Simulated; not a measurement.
Ni II, 27 electrons, occupied as [Ar] 3d9.

Calculated with a radial shooting solver on a logarithmic mesh with Libxc functionals: scalar-relativistic Kohn-Sham, TASK exchange with Perdew-Wang LDA correlation, spin-polarised, spherical densities, finite nucleus; open shells are filled with parallel spins first; meta-GGA in the generalised Kohn-Sham scheme; Fermi nuclear charge, rms radius 3.7757 fm.

Energy parts (eV):
| part | energy |
|---|---|
| total | -41360.413 |
| kinetic | 41919.044 |
| electron-nucleus | -99225.965 |
| Hartree | 17661.583 |
| exchange-correlation | -1715.074 |

Orbitals (lengths in bohr, moments of r in powers of bohr; r(max) is where P^2 peaks):
orbital	occ.	eigenvalue (eV)	r(max)	<1/r>	<r^2>
1s up	1	-8242.411	0.03541	28.06	0.003950
1s down	1	-8242.423	0.03541	28.06	0.003950
2s up	1	-995.4237	0.2046	6.077	0.07101
2s down	1	-994.5485	0.2046	6.081	0.07093
2p up	3	-856.0315	0.1648	5.955	0.05705
2p down	3	-855.3966	0.1647	5.959	0.05695
3s up	1	-118.7123	0.6420	1.903	0.6482
3s down	1	-117.3007	0.6425	1.899	0.6502
3p up	3	-77.8364	0.6505	1.751	0.7376
3p down	3	-76.3918	0.6513	1.746	0.7410
3d up	5	-12.9104	0.6424	1.333	1.439
3d down	4	-11.4778	0.6463	1.313	1.536

The highest occupied level is 3d down at -11.478 eV. For comparison, the ionisation energy in NIST's Atomic Spectra Database is 18.169 eV (measured). In exact Kohn-Sham theory the highest level is minus the ionisation energy, but local and semilocal functionals leave it too shallow, through self-interaction and a potential that decays too fast; potentials with the right tail come closer.

Time and hardware: the calculation behind this needed 0.17 s on one thread (processor not recorded).
